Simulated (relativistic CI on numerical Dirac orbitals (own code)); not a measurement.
## At⁸⁴⁺: computed level list

Computed by Dirac equation for one electron, model QED (radiative potential, 1s self-energy scaled to tabulated hydrogen-like ionisation energies) (own radial code, finite nucleus).

Configuration list: 1s, 2s, 2p, 3s, 3p, 3d, 4s, 4p, 4d, 4f, 5s, 5p, 5d, 5f, 5g, 6s, 6p, 6d. Levels of other configurations are missing.

The lowest level is 1s 2S_1/2, with 100 % of that term; Hund's rules for 1s give 2S with J = 1/2, in agreement.

```
No.  Configuration  Term    J  E (10³ cm⁻¹)    %  Landé g  Lifetime (s)
  1             1s    2S  1/2             0  100    1.716              
  2             2p   2P°  1/2        657866  100    0.592      2.93e-17
  3             2s    2S  1/2        658238  100    1.928              
  4             2p   2P°  3/2        683139  100    1.282      3.39e-17
  5             3p   2P°  1/2        787707  100    0.634      1.06e-16
  6             3s    2S  1/2        787817  100    1.970      1.41e-15
  7             3d    2D  3/2        795225  100    0.776      2.46e-16
  8             3p   2P°  3/2        795243  100    1.311      1.07e-16
  9             3d    2D  5/2        797247  100    1.178      2.85e-16
 10             4p   2P°  1/2        832038  100    0.648      2.56e-16
 11             4s    2S  1/2        832083  100    1.985      2.18e-15
 12             4d    2D  3/2        835177  100    0.786      5.55e-16
 13             4p   2P°  3/2        835184  100    1.321      2.48e-16
 14             4f   2F°  5/2        836035  100    0.844      1.29e-15
 15             4d    2D  5/2        836037  100    1.188      6.50e-16
 16             4f   2F°  7/2        836446  100    1.131      1.35e-15
 17             5p   2P°  1/2        852097  100    0.655      5.06e-16
 18             5s    2S  1/2        852120  100    1.991      3.55e-15
 19             5d    2D  3/2        853688  100    0.791      1.05e-15
 20             5p   2P°  3/2        853692  100    1.326      4.78e-16
 21             5f   2F°  5/2        854128  100    0.849      2.45e-15
 22             5d    2D  5/2        854129  100    1.192      1.24e-15
 23             5g    2G  7/2        854338  100    0.881      4.33e-15
 24             5f   2F°  7/2        854339  100    1.135      2.58e-15
 25             5g    2G  9/2        854463  100    1.104      4.42e-15
 26             6p   2P°  1/2        862808  100    0.658      8.81e-16
 27             6s    2S  1/2        862821  100    1.995      5.57e-15
 28             6d    2D  3/2        863721  100    0.794      1.79e-15
 29             6p   2P°  3/2        863723  100    1.328      8.19e-16
 30             6d    2D  5/2        863976  100    1.195      2.11e-15
```

Energies count from the lowest computed level; ° marks odd parity; lifetimes are radiative, by E1, M1, E2, M2 decay to levels of this space only; some are left blank where a channel outside the calculation adds to the decay or the decay crosses a small, uncertain gap.

Time and hardware: a run of the calculation behind this took 1.3 s of wall time on one thread (processor not recorded).
